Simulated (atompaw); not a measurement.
magnesium (Mg) PAW (atompaw): all-electron and pseudo phase curves

magnesium (Mg), PAW, made with atompaw 4.2.0.5 (PBE, scalar-relativistic). Core [He], reference 2s2 2p6 3s2 3p0. Waves: 2s (bound): rc 0.70 bohr; 3s (bound): rc 1.25 bohr; 2p (bound): rc 0.90 bohr; 3p (bound, empty): rc 1.25 bohr; 3d channel at 0.35 Ry: rc 1.15 bohr. Local part: troulliermartins scheme with l = 3 at 0.5 Ry, radius 0.95 bohr. Core correction: smooth core density matched at 1.00 bohr. Augmentation charge: sinc compensation charge, radius 1.10 bohr; PAW radius 1.25 bohr; waves and projectors: custom rrkj gramschmidtortho.

The phase is arctan(r·u′/u) with u = r·R(r), unwrapped; energies in Ry, scanned from -8 to 5 Ry. A pole is an energy at which the radial function vanishes at the test radius. The pseudo phase is shifted by a multiple of π to meet the all-electron one at the reference energy, and phase errors are pseudo minus all-electron; the curves can meet again beyond the range given. Levels narrower than the energy grid can be missing from the lists of poles.

For each channel, where are the poles, and over which energies does the pseudopotential scatter like the atom?

| channel | radius (bohr) | reference energy (Ry) | poles, all-electron | poles, pseudo | unbroken range about the reference energy with phases within 0.05 rad | phase error 1 Ry above the reference energy (rad) |
| --- | --- | --- | --- | --- | --- | --- |
| s | 1.25 | -0.35 | -4.74 | -4.74 | the whole range | +0.000 |
| p | 1.25 | -0.10 | -2.35 | -2.35 | below 4.9 | +0.000 |
| d | 1.25 | 0.35 | none | none | the whole range | +0.000 |

Phases in the s channel:

| E (Ry) | all-electron | pseudo |
| --- | --- | --- |
| -8.00 | 1.012 | 1.013 |
| -7.76 | 0.951 | 0.953 |
| -7.52 | 0.867 | 0.869 |
| -7.28 | 0.744 | 0.746 |
| -7.04 | 0.554 | 0.556 |
| -6.80 | 0.251 | 0.253 |
| -6.56 | -0.186 | -0.184 |
| -6.32 | -0.645 | -0.645 |
| -6.08 | -0.984 | -0.984 |
| -5.84 | -1.198 | -1.198 |
| -5.60 | -1.336 | -1.336 |
| -5.36 | -1.429 | -1.429 |
| -5.12 | -1.496 | -1.496 |
| -4.88 | -1.546 | -1.546 |
| -4.64 | -1.586 | -1.586 |
| -4.40 | -1.618 | -1.618 |
| -4.16 | -1.645 | -1.645 |
| -3.92 | -1.669 | -1.668 |
| -3.68 | -1.689 | -1.689 |
| -3.44 | -1.707 | -1.707 |
| -3.20 | -1.724 | -1.724 |
| -2.96 | -1.739 | -1.739 |
| -2.72 | -1.753 | -1.753 |
| -2.48 | -1.767 | -1.767 |
| -2.24 | -1.780 | -1.780 |
| -2.00 | -1.793 | -1.793 |
| -1.76 | -1.805 | -1.805 |
| -1.52 | -1.818 | -1.817 |
| -1.28 | -1.830 | -1.830 |
| -1.04 | -1.842 | -1.842 |
| -0.80 | -1.855 | -1.855 |
| -0.56 | -1.868 | -1.868 |
| -0.32 | -1.881 | -1.881 |
| -0.08 | -1.894 | -1.894 |
| 0.16 | -1.909 | -1.909 |
| 0.40 | -1.923 | -1.923 |
| 0.64 | -1.939 | -1.939 |
| 0.88 | -1.955 | -1.955 |
| 1.12 | -1.973 | -1.972 |
| 1.36 | -1.991 | -1.991 |
| 1.60 | -2.011 | -2.011 |
| 1.84 | -2.033 | -2.032 |
| 2.08 | -2.056 | -2.055 |
| 2.32 | -2.082 | -2.080 |
| 2.56 | -2.110 | -2.108 |
| 2.80 | -2.140 | -2.138 |
| 3.04 | -2.174 | -2.171 |
| 3.28 | -2.212 | -2.208 |
| 3.52 | -2.254 | -2.248 |
| 3.76 | -2.301 | -2.294 |
| 4.00 | -2.354 | -2.345 |
| 4.24 | -2.414 | -2.402 |
| 4.48 | -2.482 | -2.467 |
| 4.72 | -2.559 | -2.540 |
| 4.96 | -2.646 | -2.622 |

Run time: the atompaw run behind this needed 2.7 s of wall time on one thread (processor not recorded).
